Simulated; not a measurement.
Consider the cleavage of the Si–Si bond: `[SiH3][SiH2]S` + `CNC` → `CN(C)[SiH2]S` + SiH₄.

Program: an electronic-structure code. Geometries: PBE0-D4/def2-TZVP. ΔE: electronic, gas phase. CCSD(T)/CBS adds triple-zeta CCSD(T) − MP2 to the extrapolated MP2 energy (def2 sets, frozen cores). This one scheme is used for every species. DFT in def2-TZVPP. B3LYP here is the variant with VWN-RPA as its local correlation; programs differ in this. Each species was taken in one conformer, which may not be the lowest.

`[SiH3][SiH2]S`:

```xyz
9

Si   -0.542   -0.603    1.322
Si    0.611    0.394   -0.451
S    -0.697    0.293   -2.146
H    -1.808    0.130    1.582
H     0.303   -0.563    2.546
H    -0.855   -2.018    0.994
H     0.951    1.806   -0.128
H     1.883   -0.329   -0.722
H     0.154    0.891   -2.997
```

`CNC`:

Z-matrix (Å, degrees):
```
C
N 1 1.445
H 1 1.094 2 109.4
H 1 1.092 2 110.0 3 117.9
H 1 1.104 2 114.0 3 -120.2
C 2 1.445 1 112.8 3 65.3
H 2 1.011 1 109.8 3 -171.9
H 6 1.104 2 114.0 1 54.9
H 6 1.094 2 109.4 1 -65.3
H 6 1.092 2 110.0 1 176.8
```

`CN(C)[SiH2]S`:

Cartesian coordinates in Å:
```
C 0.463 1.548 0.180
N 0.470 0.114 0.013
C 0.696 -0.310 -1.347
Si -0.333 -0.893 1.137
S -2.485 -0.830 1.158
H 0.331 1.809 1.232
H -0.342 2.033 -0.391
H 1.416 1.975 -0.154
H 0.722 -1.400 -1.409
H 1.660 0.067 -1.709
H -0.081 0.053 -2.036
H 0.101 -2.281 0.847
H 0.006 -0.441 2.508
H -2.626 -1.445 -0.029
```

SiH₄:

Z-matrix (Å, degrees):
```
Si
H 1 1.485
H 1 1.485 2 109.5
H 1 1.485 2 109.5 3 -120.0
H 1 1.485 2 109.5 3 120.0
```

CCSD(T)/CBS gives -62.5 kJ/mol.

Question: Another level gave -63.5 kJ/mol. Which?
A. B3LYP/def2-TZVPP
B. MP2/def2-TZVPP
C. CCSD/def2-TZVPP
D. PBE0-D4/def2-TZVPP

Answer: C. CCSD/def2-TZVPP -63.5, MP2/def2-TZVPP -73.5, B3LYP -55.8, PBE0-D4 -49.6 kJ/mol.

Largest T1 diagnostic among the species: 0.012.

From PBE to PBE0 (25 % exact exchange), in def2-TZVPP and without D4, ΔE moves by −3.7 kJ/mol. The D4 term adds −7.3 kJ/mol with B3LYP and −4.3 kJ/mol with PBE0; it sums over pairs of atoms, weighted by their polarisabilities, and B3LYP, whose exchange is more repulsive, gets the larger term.

CCSD(T)/CBS has its own doubt, a few kJ/mol and more with outer-core shells, so smaller differences from it don't rank the levels.

Wall-clock times of runs on species here (5 to 14 atoms): PBE0-D4/def2-TZVPP single point (4 runs), 0.45 to 4 s each on 2 to 4 threads; PBE0-D4/def2-TZVP relaxation (4 runs), 2 to 31 s each on 2 to 4 threads; CCSD(T)/def2-TZVPP single point (4 runs), 1 s to 14 min each on 2 to 4 threads; PBE0-D4/def2-TZVP vibrational analysis (3 runs), 9 s to 1.8 min each on 2 threads. They ran on Arm Neoverse V1 or Arm Neoverse V2 (where recorded). Some hosts were shared with other jobs. The program was a development build.
